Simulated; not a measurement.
The numbers below are computed, except where a source is named.
The plutonium ion Pu2+, 92 electrons, occupied as [Rn] 5f6 (the NIST ground configuration). Level of theory: Dirac Kohn-Sham, OLYP, spin-unpolarised, spherical densities, finite nucleus; open shells fill j = l - 1/2 first; Fermi nuclear charge, rms radius 5.8948 fm (a radial shooting solver on a logarithmic mesh with Libxc functionals).

Spin-orbit splittings of the eigenvalues, e(l+1/2) - e(l-1/2), with zeta = 2 splitting/(2l+1) and mean radii in bohr:

shell  occ.  splitting (eV)  zeta (eV)  <r> j=l-1/2  <r> j=l+1/2
2p        6            4260       2840      0.04413      0.05463
3p        6           987.3      658.2       0.1336       0.1525
3d       10           198.2      79.28       0.1313       0.1368
4p        6           260.5      173.6       0.3068       0.3439
4d       10           47.66      19.06       0.3396       0.3505
4f       14           12.67      3.620       0.3375       0.3429
5p        6           63.32      42.21       0.6637       0.7434
5d       10           9.415      3.766       0.8280       0.8563
5f        6           1.033     0.2953        1.368        1.418
6p        6           9.977      6.651        1.587        1.832

Timing: the calculation behind this took 0.26 s on one thread (processor not recorded).
